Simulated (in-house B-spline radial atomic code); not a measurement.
The outermost shell (largest non-relativistic mean radius) with and without relativity; Dirac values are averaged over j. Computed with a radial B-spline atomic code at the basis-set limit: non-relativistic Hartree-Fock and Dirac-Hartree-Fock, averages of the configuration (point nuclei without relativity, finite nuclei with it).

For ions that NIST doesn't list, the configuration is carried over from the isoelectronic series.

| ion | configuration | outermost shell | radius non-relativistic (bohr) | radius Dirac (bohr) | radius change (%) | level non-relativistic (eV) | level Dirac (eV) | spin-orbit splitting (eV) |
| --- | --- | --- | --- | --- | --- | --- | --- | --- |
| B4+ | 1s1 | 1s | 0.3 | 0.29987 | -0.044384 | -340.142 | -340.26 | - |
| Fe4+ | [Ar] 3d4 | 3d | 0.91146 | 0.91449 | 0.33186 | -75.156 | -74.763 | 0.18885 |
| Sr4+ | [Ar] 3d10 4s2 4p4 | ? | ? | ? | ? | ? | ? | ? |
| Pd4+ | [Kr] 4d6 | 4d | 1.2395 | 1.2478 | 0.67124 | -66.000 | -65.234 | 0.6252 |
| Ac4+ | [Xe] 4f14 5d10 6s2 6p5 | ? | ? | ? | ? | ? | ? | ? |
| Am4+ | [Rn] 5f5 | 6p | 1.7195 | 1.6259 | -5.4432 | -65.167 | -69.309 | 13.272 |
| Cm4+ | [Rn] 5f6 | 6p | 1.6942 | 1.5968 | -5.7486 | -66.177 | -70.741 | 14.204 |
| Fl4+ | [Rn] 5f14 6d9 7s1 | 7s | 2.5 | 1.9739 | -21.045 | -43.087 | -57.021 | - |

Fill in the row of Sr4+.

outermost shell: 4p; radius non-relativistic (bohr): 1.4603; radius Dirac (bohr): 1.4519; radius change (%): -0.57739; level non-relativistic (eV): -71.326; level Dirac (eV): -71.586; spin-orbit splitting (eV): 1.4158.

Fill in the row of Ac4+.

outermost shell: 6p; radius non-relativistic (bohr): 1.9413; radius Dirac (bohr): 1.8702; radius change (%): -3.6624; level non-relativistic (eV): -56.515; level Dirac (eV): -58.287; spin-orbit splitting (eV): 8.0246.

Time and hardware: 16 timed runs behind this took 0.01 to 2.3 s of wall time each (median 0.18 s), on one thread (processor not recorded).
